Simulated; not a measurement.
Ac XVIII, configuration [Xe] 4f14 5d4. All-electron calculation, scalar-relativistic Kohn-Sham, PBE, spin-polarised, spherical densities, finite nucleus; open shells are filled with parallel spins first (spin-orbit coupling, left out, can overturn this in heavy ions); Fermi nuclear charge, rms radius 5.6697 fm. Program: a radial shooting solver on a logarithmic mesh with Libxc functionals.

Normalised radial functions P(r) = r R(r), r in bohr:

r,4f up,6s up
0.0009887,0.0000,0.0796
0.001308,0.0000,0.0952
0.001731,0.0000,0.1123
0.00229,0.0000,0.1302
0.00303,0.0000,0.1475
0.004009,0.0000,0.1615
0.005305,0.0000,0.1682
0.007019,0.0001,0.1620
0.009287,0.0002,0.1359
0.01229,0.0006,0.0833
0.01626,0.0017,0.0012
0.02151,0.0047,-0.1030
0.02846,0.0121,-0.2039
0.03766,0.0301,-0.2540
0.04983,0.0712,-0.1968
0.06593,0.1581,-0.0082
0.08724,0.3240,0.2396
0.1154,0.6011,0.3572
0.1527,0.9872,0.1605
0.2021,1.4013,-0.2704
0.2674,1.6770,-0.4959
0.3538,1.6463,-0.1329
0.4681,1.2901,0.5274
0.6193,0.7793,0.6491
0.8195,0.3424,-0.1169
1.084,0.0990,-0.9892
1.435,0.0164,-1.0331
1.898,0.0013,-0.4795
2.511,0.0000,-0.0968
3.323,0.0000,-0.0073

4f up: eigenvalue -626.72 eV, 0 radial nodes, <r> = 0.374 bohr, 90 % of the charge inside 0.582 bohr. 6s up (empty): eigenvalue -290.80 eV, 5 radial nodes at r = 0.0163, 0.0666, 0.171, 0.374, 0.793 bohr, <r> = 1.26 bohr, 90 % of the charge inside 1.74 bohr.

The run behind this took 0.25 s on one thread (processor not recorded).
